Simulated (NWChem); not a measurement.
```
        SMILES   formula       geometry optimised at
-  -----------  --------  --------------------------
A  C=C/N=C\C#N    C4H4N2  B3LYP/6-31G* (spherical d)
B   C=C1OCC1=O    C4H4O2               PBE0/def2-SVP
C  NC=C=CB(F)F  C3H4BF2N               PBE0/def2-SVP
D     Oc1ccco1    C4H4O2               PBE0/def2-SVP
```

**Question.** Rank by dipole moment, lowest first, as NWChem gives it at r2SCAN/def2-SVP. Flexible species stand in one conformer each, which need not be the lowest.

**Answer.** B (1.18 D), D (1.87 D), A (2.34 D), C (2.87 D)
